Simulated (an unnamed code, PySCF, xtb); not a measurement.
Gas-phase reaction R1 + R2 → P1, each structure at its B3LYP-D3(BJ)/def2-TZVP stationary point, reached from a drawn start (curvature not checked).
R1, BrH3Si (SMILES [SiH3]Br) (charge 0, multiplicity 1, Z-matrix in Å and degrees):
```
Si
H 1 1.4755
H 1 1.4755 2 110.59
H 1 1.4755 2 110.59 3 122.85
Br 1 2.2352 2 108.33 3 -118.58
```
P1, BrH6NSi (SMILES Br.N[SiH3]) (charge 0, multiplicity 1):
```xyz
9

Si     1.01122     0.50317     0.32118
Br    -3.05899    -0.11707     0.55292
H      2.43160     0.41432    -0.09784
H      0.52820     1.88130     0.10583
H      0.89830     0.10335     1.73764
N     -0.05270    -0.55543    -0.59083
H     -0.16003    -0.35370    -1.57738
H      0.08699    -1.55174    -0.47556
H     -1.68449    -0.32429     0.02414
```
R2, NH3 (SMILES N) (charge 0, multiplicity 1):
```json
[
 {"atom": "N", "x (Å)": "0.0000", "y (Å)": "0.0000", "z (Å)": "0.2791"},
 {"atom": "H", "x (Å)": "0.0000", "y (Å)": "0.9428", "z (Å)": "-0.0931"},
 {"atom": "H", "x (Å)": "0.8165", "y (Å)": "-0.4714", "z (Å)": "-0.0931"},
 {"atom": "H", "x (Å)": "-0.8165", "y (Å)": "-0.4714", "z (Å)": "-0.0931"}
]
```

```
level                                  reaction energy (eV)  minus CCSD(T)/CBS(def2-TZVPPD, def2-QZVPPD)
-------------------------------------  --------------------  -------------------------------------------
GFN1-xTB                                              0.918                                        0.642
GFN2-xTB                                              0.156                                       -0.119
HF/def2-SVPD                                          0.460                                        0.184
HF/def2-TZVPPD                                        0.511                                        0.236
HF/def2-QZVPPD                                        0.514                                        0.239
SVWN5/def2-TZVPPD                                    -0.084                                       -0.359
PBE-D4/def2-TZVPPD                                    0.165                                       -0.111
BLYP/def2-TZVPPD                                      0.278                                        0.002
BLYP-D3(BJ)/def2-TZVPPD                               0.156                                       -0.119
BLYP-D4/def2-TZVPPD                                   0.154                                       -0.121
revPBE-D3(BJ)/def2-TZVPPD                             0.208                                       -0.068
revPBE-D4/def2-TZVPPD                                 0.184                                       -0.092
r2SCAN/def2-TZVPPD                                    0.205                                       -0.070
r2SCAN-D3(BJ)/def2-TZVPPD                             0.183                                       -0.092
B3LYP/def2-TZVPPD                                     0.282                                        0.007
B3LYP-D3(BJ)/def2-TZVPPD                              0.185                                       -0.091
B3LYP-D4/def2-TZVPPD                                  0.190                                       -0.085
PBE0/def2-TZVPPD                                      0.269                                       -0.006
PBE0-D3(BJ)/def2-TZVPPD                               0.212                                       -0.063
PBE0-D4/def2-TZVPPD                                   0.216                                       -0.059
BHLYP/def2-TZVPPD                                     0.311                                        0.035
BHLYP-D3(BJ)/def2-TZVPPD                              0.246                                       -0.029
BHLYP-D4/def2-TZVPPD                                  0.249                                       -0.026
M06-2X/def2-TZVPPD                                    0.234                                       -0.042
CAM-B3LYP/def2-TZVPPD                                 0.226                                       -0.049
CAM-B3LYP-D3(BJ)/def2-TZVPPD                          0.172                                       -0.103
wB97X-V/def2-TZVPPD                                   0.260                                       -0.015
wB97M-V/def2-TZVPPD                                   0.270                                       -0.005
B2PLYP/def2-TZVPPD                                    0.264                                       -0.011
B2PLYP-D4/def2-TZVPPD                                 0.220                                       -0.056
MP2/def2-SVPD                                         0.145                                       -0.130
MP2/def2-TZVPPD                                       0.224                                       -0.051
MP2/def2-QZVPPD                                       0.238                                       -0.037
SCS-MP2/def2-SVPD                                     0.199                                       -0.076
SCS-MP2/def2-TZVPPD                                   0.276                                        0.000
SCS-MP2/def2-QZVPPD                                   0.290                                        0.015
CCSD/def2-SVPD                                        0.212                                       -0.063
CCSD/def2-TZVPPD                                      0.289                                        0.014
CCSD(T)/def2-SVPD                                     0.168                                       -0.107
CCSD(T)/CBS(def2-TZVPPD, def2-QZVPPD)                 0.275                                        0.000
```

 The comparison column counts from a level with limits of its own.

P less R. No zero-point or thermal terms; no spin–orbit coupling. One arrangement of each flexible species, with no search for the lowest. No counterpoise correction.

Frozen-core correlation throughout. In cc and def2 sets filled d and f shells under p-block atoms count as core. CBS: X⁻³ extrapolation of the correlation energy, Hartree–Fock from the larger set.

The values were computed with the unnamed code with Gaussian orbitals; PySCF for M06-2X and the D3/D4 terms; xtb for the GFN methods. No computed number here is a measurement.
